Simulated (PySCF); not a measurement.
## The second ionisation energy along the halogens

All values are computed (PySCF 2.14, energy differences of UHF-based or UKS calculations, no spin-orbit coupling). Values in eV. The last column holds reference values (NIST; (s) semi-empirical, (t) theoretical, else measured). Unmarked ones compare directly (S terms, centres of terms, or small fine structure); those marked * lie between the lowest fine-structure levels and include a spin-orbit shift.

```
                                                                                       element                                   configurations     UHF     LDA    PBE0  r2SCAN  MP2 (valence)  SCS-MP2 (valence)           reference
     F (aug-cc-pVQZ with one added diffuse shell each of s, p, d, f, g type, non-relativistic)                      [He] 2s2 2p4 → [He] 2s2 2p3  33.395  35.279  35.258  35.116         34.755             34.890              34.950
Cl (aug-cc-pV(Q+d)Z with one added diffuse shell each of s, p, d, f, g type, non-relativistic)                      [Ne] 3s2 3p4 → [Ne] 3s2 3p3  22.597  23.984  23.845  23.807         23.497             23.606              23.771
Br (aug-cc-pVQZ-PP with one added diffuse shell each of s, p, d, f, g type with ECP10MDF, ECP)            [Ar] 3d10 4s2 4p4 → [Ar] 3d10 4s2 4p3  20.230  21.572  21.327  21.409         21.048             21.142              21.409
 I (aug-cc-pVQZ-PP with one added diffuse shell each of s, p, d, f, g type with ECP28MDF, ECP)            [Kr] 4d10 5s2 5p4 → [Kr] 4d10 5s2 5p3  17.663  19.024  18.726  18.747         18.404             18.490              18.750
At (aug-cc-pVQZ-PP with one added diffuse shell each of s, p, d, f, g type with ECP60MDF, ECP)  [Xe] 4f14 5d10 6s2 6p4 → [Xe] 4f14 5d10 6s2 6p3  16.641  18.063  17.721  17.673         17.375             17.458  17.88 ± 0.02 (s) *
```

```tsv
method	elements	mean error (eV)	mean absolute error (eV)	largest error (eV)
UHF	4	-1.249	1.249	-1.555
LDA	4	0.245	0.245	0.329
PBE0	4	0.069	0.122	0.308
r2SCAN	4	0.050	0.051	0.166
MP2 (valence)	4	-0.294	0.294	-0.360
SCS-MP2 (valence)	4	-0.188	0.188	-0.267
```

For At a determinant mixes LS terms or the coupling is close to jj, so these rows are model values.

Errors include the incompleteness of the basis and the frozen core.

"Valence" correlates the outer s and p shells and, in groups 3 to 12 and the f block, the outer d or f shell, open or full, or the next shell where the ion has no valence electron left; the wider scheme adds the next inner shell.
